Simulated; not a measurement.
Consider the substitution at a C–C bond: `C=CC1(C)CO1` + `F[Si](F)(F)[SeH]` → `C=C[Se][Si](F)(F)F` + `CC1CO1`.

Isolated molecules relaxed with PBE0-D4/def2-TZVP; ΔE leaves out vibrations. CCSD(T)/CBS adds triple-zeta CCSD(T) − MP2 to the extrapolated MP2 energy (def2 sets, frozen cores). Functionals use def2-TZVPP. B3LYP here is the variant with VWN-RPA as its local correlation; programs differ in this. For Se outer-core shells are correlated without core-valence functions, which leaves a few kJ/mol of doubt a bond. Scalar relativity is left out up to krypton. Each species was taken in one conformer, which may not be the lowest.

| level | ΔE (kJ/mol) |
| --- | --- |
| B3LYP-D4 | 16.2 |
| ωB97M-V | 20.7 |
| r2SCAN | 19.2 |
| SCS-MP2/def2-QZVPP | 18.8 |

Problem. What does CCSD(T)/CBS give? (Estimate.)

Solution. The calculation gave: +21.3 kJ/mol. The listed levels differ from it by -5.1, -0.6, -2.1, -2.5 kJ/mol.

Largest T1 diagnostic among the species: 0.011.

CCSD(T)/CBS has its own doubt, a few kJ/mol and more with outer-core shells, so smaller differences from it don't rank the levels.

Wall-clock times of runs on species here: PBE0-D4/def2-TZVP vibrational analysis (2 runs), 66 s to 3.2 min each. They ran on 2 to 4 threads of Arm Neoverse V2 (where recorded). Some shared hosts; development build.
